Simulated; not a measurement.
Values are calculated unless marked as measured or tabulated.
Task: Isoelectronic series with 32 electrons, all held in the configuration [Ar] 3d10 4s2 4p2, which need not be the ground one along the series. Code: a radial shooting solver on a logarithmic mesh with Libxc functionals. Model: Dirac Kohn-Sham, PBE, spin-unpolarised, spherical densities, point nucleus; open shells fill j = l - 1/2 first. Total energies (hartree) and orbital eigenvalues (hartree) (* marks an orbital that is empty in some or all of the ions):

ion,E (hartree),4p3/2*,4p1/2,4s1/2,3d5/2
Ge,-2098.94169,-0.13826,-0.14506,-0.42742,-1.06254
Rb5+,-2974.41407,-2.73519,-2.78237,-3.43428,-6.36468
Mo10+,-4018.68859,-7.16813,-7.29907,-8.30895,-14.80071
Ag15+,-5234.89400,-13.26782,-13.54686,-14.91806,-26.12258
Te20+,-6627.44829,-20.99876,-21.51681,-23.25783,-40.26528
La25+,-8201.8382,-30.35342,-31.23431,-33.35682,-57.20170
Sm30+,-9964.6996,-41.33542,-42.74337,-45.26190,-76.91871
Ho35+,-11924.0032,-53.95446,-56.10326,-59.03527,-99.40979
Hf40+,-14089.3294,-68.22434,-71.38858,-74.75487,-124.6720
Ir45+,-16472.2515,-84.16210,-88.69130,-92.51663,-152.7043
Pb50+,-19086.8714,-101.7875,-108.1242,-112.4382,-183.5070
Fr55+,-21950.5814,-121.1227,-129.8263,-134.6643,-217.0806
U60+,-25085.1759,-142.1920,-153.9702,-159.3755,-253.4252
Bk65+,-28518.5318,-165.0218,-180.7741,-186.8000,-292.5397
No70+,-32287.2607,-189.6396,-210.5198,-217.2330,-334.4208
Bh75+,-36441.1230,-216.0737,-243.5818,-251.0683,-379.0603
Ts85+,-46223.8104,-274.4963,-321.9695,-331.3933,-476.5383

Estimate the row of Cn80+.

Result: E (hartree) -41050.9030; 4p3/2* -244.3515; 4p1/2 -280.4784; 4s1/2 -288.8532; 3d5/2 -426.4427.

Cost: 18 timed runs behind this needed 0.13 to 0.16 s of wall time each (median 0.13 s), on one thread (processor not recorded).
